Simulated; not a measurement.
Values are calculated unless marked as measured or tabulated.
Kr29+, 7 electrons, occupied as [He] 2s2 2p3. Code: a radial shooting solver on a logarithmic mesh with Libxc functionals. Model: Dirac Kohn-Sham, PBEsol, spin-unpolarised, spherical densities, point nucleus; open shells fill j = l - 1/2 first.

Normalised radial functions P(r) = r R(r) (large component), r in bohr:

```
   r/bohr * 2s1/2, o 2p1/2, + 2p3/2 (the largest magnitude, 2.53, reaches the edge; | marks zero, & curves that meet)
 0.002481                             &   *
 0.003006                             &   *
 0.003642                             &    *
 0.004413                             &     *
 0.005348                             +o     *
 0.006479                             |&      *
 0.007851                             |&       *
 0.009513                             |&         *
  0.01153                             | &         *
  0.01397                             | +o         *
  0.01692                             |  +o        *
   0.0205                             |   +o        *
  0.02484                             |     +o     *
   0.0301                             |       +o  *
  0.03648                             |         &o
   0.0442                             |     *      +o
  0.05355                             |*               &
  0.06489                        *    |                   +o
  0.07862                 *           |                      +o
  0.09526          *                  |                         &
   0.1154     *                       |                          &
   0.1399  *                          |                         &
   0.1695   *                         |                      o+
   0.2053      *                      |                  &
   0.2488            *                |            o+
   0.3015                  *          |       o+
   0.3653                       *     |   o+
   0.4426                           * | &
   0.5363                            *|&
```

2s1/2: eigenvalue -3486.9 eV, 1 radial node at r = 0.0550 bohr, <r> = 0.175 bohr, 90 % of the charge inside 0.268 bohr. 2p1/2: eigenvalue -3361.7 eV, 0 radial nodes, <r> = 0.148 bohr, 90 % of the charge inside 0.240 bohr. 2p3/2: eigenvalue -3300.5 eV, 0 radial nodes, <r> = 0.152 bohr, 90 % of the charge inside 0.244 bohr.

Time and hardware: the run behind this took 0.06 s of wall time on one thread (processor not recorded).
